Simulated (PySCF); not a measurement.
Species: C₅H₉ClOSi.
Structure used (GFN2-xTB), in Å, numbered top down from 1:
```
atom  x, y, z in Å
C1     3.5873    0.0297    0.0917
C2     2.5437   -0.4782    0.4062
Si3    0.9384   -1.2507    0.9135
Cl4    1.0016   -1.4852    2.9289
C5    -0.5134   -0.0672    0.4701
C6    -0.0744    1.3671    0.1742
O7    -1.1168   -0.7049   -0.6510
C8    -2.3739   -0.2002   -1.0202
H9     4.5015    0.4713   -0.1850
H10    0.7562   -2.5422    0.2635
H11   -1.2487   -0.0383    1.2932
H12   -0.9302    2.0187    0.0057
H13    0.5602    1.3835   -0.7091
H14    0.4907    1.7566    1.0172
H15   -2.3000    0.7929   -1.4765
H16   -2.7824   -0.8966   -1.7511
H17   -3.0466   -0.1442   -0.1550
```

Computed with TDDFT CAM-B3LYP/def2-SVPD, vertical, gas phase, core orbitals frozen in the response (PySCF). GFN2-xTB frequencies show an imaginary mode (20i cm⁻¹), so this geometry is no minimum at that level.

Transition dipole moments from the ground state, in atomic units and in the frame of the coordinates above (overall signs are arbitrary), for the states with f of 0.002 or more among the lowest 8:

| state | E (hartree) | μx | μy | μz |
| --- | --- | --- | --- | --- |
| S2 | 0.2320 | 0.030 | 0.053 | -0.128 |
| S5 | 0.2656 | -0.061 | 0.049 | -0.180 |
| S6 | 0.2705 | 0.017 | 0.001 | 0.117 |
| S7 | 0.2813 | -0.491 | -0.020 | 0.073 |
| S8 | 0.2856 | 0.121 | 0.144 | 0.010 |

Task: Work out the oscillator strengths.

Result: f = (2/3) ΔE |μ|² with ΔE in hartree (27.2114 eV).

```json
{"state": "S2", "|μ|² (au)": "0.020", "|μ| (D)": "0.36", "f": "0.003"}
{"state": "S5", "|μ|² (au)": "0.039", "|μ| (D)": "0.50", "f": "0.007"}
{"state": "S6", "|μ|² (au)": "0.014", "|μ| (D)": "0.30", "f": "0.003"}
{"state": "S7", "|μ|² (au)": "0.246", "|μ| (D)": "1.26", "f": "0.046"}
{"state": "S8", "|μ|² (au)": "0.035", "|μ| (D)": "0.48", "f": "0.007"}
```

Task: Which bond between heavy atoms lies closest to the direction of the S7 transition dipole?

Result: C2–Si3 and C1–C2, at 24° from it; next O7–C8 at 34°.

Task: What peak molar absorption coefficient would the strongest computed level give as a lone Gaussian band 0.4 eV wide at half height?

Result: ε(max) = 2.175×10⁸ f / FWHM, with the width in cm⁻¹. S7: 2.175×10⁸ × 0.0462 / 3226 ≈ 3100 L mol⁻¹ cm⁻¹.

One conformer stands for the species.

Time and hardware: the TDDFT CAM-B3LYP/def2-SVPD run behind this (17 atoms in its input) took 2 min of wall time on one thread of Arm Neoverse N1, with a peak memory of 1.2 GiB. The host was shared with other jobs.
